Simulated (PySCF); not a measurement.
Input for PySCF:
```python
from pyscf import gto, scf, dft

mol = gto.M(
    atom='''
Cl   -1.651288   -0.359436   -0.155579
Si   -0.007925    0.680311    0.398098
Cl    1.659289   -0.318349   -0.159892
H    -0.035359    2.788617   -0.575428
''',
    basis='def2-svp',
    charge=0,
    spin=1,
    verbose=4,
)

mf = dft.UKS(mol)
mf.xc = 'tpss'
mf.kernel()
```

Q: Give the <S^2> at the level TPSS/def2-SVP run with PySCF.

A: 0.809

Q: Predict the dipole moment from TPSS/def2-SVP.

A: 0.58 D

Q: Estimate the HOMO energy that TPSS/def2-SVP returns for this input.

A: -6.03 eV

Q: What is the computed Mulliken (on the basis functions themselves) charges in atom order (TPSS/def2-SVP)?

A: Cl1 -0.18, Si2 0.43, Cl3 -0.18, H4 -0.06

Q: Give the number of basis functions at the level TPSS/def2-SVP.

A: 59

Q: What nuclear repulsion energy does TPSS/def2-SVP give?

A: 179.0076 Eh

These values belong to the state on which the SCF converged, which isn't shown to be the lowest.
